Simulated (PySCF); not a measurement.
Mt⁷⁶⁺: ionisation energy

Mt⁷⁶⁺ [Ar] 3d10 4s2 4p3 (4S) → Mt⁷⁷⁺ [Ar] 3d10 4s2 4p2 (3P), as a difference of total energies. All numbers are calculated (PySCF 2.14, the spin-free X2C one-electron Hamiltonian (Gaussian nucleus), in an uncontracted even-tempered set (17 s from 15 bohr⁻², ratio 2.5; 14 p from 20 bohr⁻², ratio 2.5; 7 d from 35 bohr⁻², ratio 2.5; 4 f from 89 bohr⁻², ratio 2.7; 4 g from 130 bohr⁻², ratio 2.7)). Correlated levels: outer shells: [Ne] frozen; virtual orbitals above 40 to 60 times the deepest correlated orbital energy dropped. The calculations carry no spin-orbit coupling.

```json
{"method": "UHF", "ionisation energy (eV)": "6360.7"}
{"method": "LDA", "ionisation energy (eV)": "6361.4"}
{"method": "PBE", "ionisation energy (eV)": "6360.9"}
{"method": "PBE0", "ionisation energy (eV)": "6361.2"}
{"method": "r2SCAN", "ionisation energy (eV)": "6362.5"}
{"method": "M06", "ionisation energy (eV)": "6360.3"}
{"method": "BLYP", "ionisation energy (eV)": "6361.6"}
{"method": "MP2 (outer shells)", "ionisation energy (eV)": "6361.9"}
{"method": "SCS-MP2 (outer shells)", "ionisation energy (eV)": "6361.6"}
```

Spin-orbit coupling is strong in these open shells (close to jj coupling). The scalar numbers leave it out and a first-order estimate fails, so it can dominate the gap to the real levels.

Breit and QED terms and the two-electron picture change are absent.

For comparison: 6130 ± 110 eV (theoretical estimate listed by NIST; NIST Atomic Spectra Database, ionization energies).
